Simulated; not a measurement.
Kinetic energies: the exact non-interacting value of the Kohn-Sham orbitals and orbital-free approximations, as 100 (|E| - |E exact|)/|E exact|, negative where the magnitude is too small. Species: Rf4+ [Rn] 5f14; Bi47+ [Kr]. All-electron calculation, non-relativistic Kohn-Sham, exchange-only LDA, spin-polarised, spherical densities, point nucleus. Program: a radial shooting solver on a logarithmic mesh with Libxc functionals. Every spin shell is full or empty, so the densities are truly spherical. Functionals are evaluated on that one density, not self-consistently.

functional          Rf4+    Bi47+
exact (hartree)  34316.3  18546.8
Thomas-Fermi       -4.23    -5.03
TF + vW           +28.15   +33.33
TF + vW/5          +2.25    +2.64
LC94               +0.04    -0.05
revAPBEK           +0.17    +0.14
Perdew 92          -0.62    -0.76
Pearson            -0.76    -0.98
LKT               +14.42   +17.40
DePristo-Kress     -0.20    -0.23
Ernzerhof          -0.45    -0.51

Cost: of two timed runs behind this, the shorter took 0.17 s of wall time and the longer 0.36 s, on one thread (processor not recorded).
